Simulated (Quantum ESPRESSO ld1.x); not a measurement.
Values are calculated unless marked as measured or tabulated.
Po II, configuration [Hg] 6p3. Level of theory: scalar-relativistic Kohn-Sham, relativistic LDA (MacDonald-Vosko exchange, VWN5 correlation), spin-unpolarised, spherical densities, point nucleus (ld1.x of Quantum ESPRESSO 7.5).

Unscreened Slater integrals over Kohn-Sham orbitals (cm^-1). Empty in this configuration: 7s.

integral,value
"F0(6p,6p)",75652
"F2(6p,6p)",40923
"F0(6p,6s)",84263
"G1(6p,6s)",51314
"F0(6p,5d)",93654
"F2(6p,5d)",28919
"G1(6p,5d)",10440
"G3(6p,5d)",9041.6
"F0(6p,5p)",95984
"F2(6p,5p)",22381
"G0(6p,5p)",3723.3
"G2(6p,5p)",5039.8
"F0(6p,7s)",46528
"G1(6p,7s)",6036.3
"F0(6s,6s)",98082
"F0(6s,5d)",116340
"G2(6s,5d)",23119
"F0(6s,5p)",120800
"G1(6s,5p)",9417.8
"F0(6s,7s)",48115
"G0(6s,7s)",2370.1
"F0(5d,5d)",168730
"F2(5d,5d)",88517
"F4(5d,5d)",59373
"F0(5d,5p)",186990
"F2(5d,5p)",95299
"G1(5d,5p)",116940
"G3(5d,5p)",72993
"F0(5d,7s)",50323
"G2(5d,7s)",2219.9
"F0(5p,5p)",213960
"F2(5p,5p)",115380
"F0(5p,7s)",50933
"G1(5p,7s)",1174.7
"F0(7s,7s)",38369

Derived for the open shells (J is the average intra-shell exchange parameter used in DFT+U). 6p: J = F2/5 = 8185 cm^-1.

The calculation behind this took 0.88 s (wall time) on one thread of Intel Xeon at 2.6 GHz. The host was shared with other jobs.
